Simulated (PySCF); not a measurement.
# Ionisation energy of Po(2+) by level of theory

Po(2+) [Xe] 4f14 5d10 6s2 6p2 (3P) → Po(3+) [Xe] 4f14 5d10 6s2 6p1 (2P), as a difference of total energies. Calculation: PySCF 2.14, in aug-cc-pVTZ-DK3 (9s8p6d3f, 84 functions); scalar relativity by spin-free X2C-1e. Correlated levels: valence: [Xe] 4f14 5d10 frozen. The calculations carry no spin-orbit coupling.

Problem. Order these methods by the ionisation energy they give, lowest first.
A. MP2 (valence)
B. CCSD (valence)
C. UHF
D. SCS-MP2 (valence)

Solution. C (25.635 eV), D (25.855 eV), A (25.912 eV), B (25.948 eV).

Spin-orbit coupling is strong in these open shells (close to jj coupling). The scalar numbers leave it out and a first-order estimate fails, so it can dominate the gap to the real levels.

Errors of the correlated levels include the incompleteness of this basis and the frozen core.

For comparison: 27.3 ± 0.7 eV (semi-empirical (NIST evaluation); NIST Atomic Spectra Database, ionization energies).
